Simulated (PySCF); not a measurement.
Two species compared at the same levels of theory.

First species: W(CMe)F3, C₂H₃F₃W (singlet state).
Structure used (PBE0-D3(BJ)/def2-SVP), in Å, numbered top down from 1:
```
atom  x, y, z in Å
W1    -0.0039    0.0112   -1.6032
C2     0.0042   -0.0030    0.1334
C3     0.0049   -0.0112    1.5984
H4     0.5367    0.8688    1.9954
H5    -1.0254    0.0070    1.9897
H6     0.5020   -0.9152    1.9863
F7     1.8159    0.0219   -2.0460
F8    -0.9257    1.5897   -2.0122
F9    -0.9087   -1.5691   -2.0417
```

Second species: C2H4BrGeN.
Cartesian coordinates in Å at the PBE0-D3(BJ)/def2-SVP level; atoms count from 1:
```xyz
9
C2H4BrGeN angstrom
N     -0.6627    2.4637    0.7835
C     -0.6822    1.5817    0.0332
C     -0.6708    0.4629   -0.8828
Ge     1.1187   -0.3569   -1.0508
Br     2.3944    1.0450   -2.3554
H     -1.3713   -0.3129   -0.5332
H     -0.9942    0.7853   -1.8845
H      1.7883   -0.4879    0.3208
H      0.9862   -1.6942   -1.7922
```

Levels: CAM-B3LYP/def2-SVPD for dipole moment, HOMO energy, LUMO energy, HOMO–LUMO gap and static isotropic polarisability; TDDFT CAM-B3LYP/def2-SVPD for lowest singlet excitation; TDA CAM-B3LYP/def2-SVPD for lowest triplet excitation (Tamm–Dancoff); ΔSCF CAM-B3LYP/def2-SVPD for vertical ionisation energy. Geometries: PBE0-D3(BJ)/def2-SVP. All species are isolated and taken at one optimised geometry (atoms past krypton carry core potentials, spin–orbit coupling is left out); the electronic structure was computed with PySCF and density fitting.

The conformers computed, where there is a choice (atom-mapped SMILES and torsion angles):
- `[N:1]#[C:2][CH2:3][GeH2:4][Br:5]`: C2–C3–Ge4–Br5 -75°

Values for the first species:

| Quantity | Value |
| --- | --- |
| Dipole moment | 1.51 D |
| HOMO energy | -8.74 eV |
| LUMO energy | -0.58 eV |
| HOMO–LUMO gap | 8.16 eV |
| Lowest singlet excitation | 3.50 eV |
| Lowest triplet excitation (Tamm–Dancoff) | 3.04 eV |
| Static isotropic polarisability | 62.3 au |
| Vertical ionisation energy | 9.66 eV |

(1) Estimate the same properties for the second species, and the change in each.

Results:

(1) 
```csv
property,first,second,second less first
dipole moment,1.51 D,4.47 D,+2.96 D
HOMO energy,-8.74 eV,-9.86 eV,-1.12 eV
LUMO energy,-0.58 eV,-0.15 eV,+0.43 eV
HOMO–LUMO gap,8.16 eV,9.71 eV,+1.55 eV
lowest singlet excitation,3.50 eV,6.23 eV,+2.73 eV
lowest triplet excitation (Tamm–Dancoff),3.04 eV,5.75 eV,+2.71 eV
static isotropic polarisability,62.3 au,78.6 au,+16.3 au
vertical ionisation energy,9.66 eV,10.77 eV,+1.11 eV
```

On the first: A dipole of 1.51 D is allowed in C3v, and pure rotational transitions are dipole-allowed. The ΔSCF ionisation energy exceeds −ε(HOMO) by 0.92 eV with CAM-B3LYP. Atoms past krypton carry effective core potentials; spin–orbit coupling is left out.

On the second: No computed singlet falls in the visible range (750 to 380 nm, 1.65 to 3.26 eV); S1 lies 2.97 eV above its blue end. In wavenumbers S1 is 50300 cm⁻¹ (1 eV = 8065.54 cm⁻¹). The calculation is non-relativistic and has no spin–orbit coupling, an omission that weighs most on bromine and germanium.

Timing: of two timed runs behind this (TDDFT CAM-B3LYP/def2-SVPD; inputs of 9 atoms), the shorter needed 1.7 min of wall time and the longer 3.2 min, on one thread (processor not recorded).
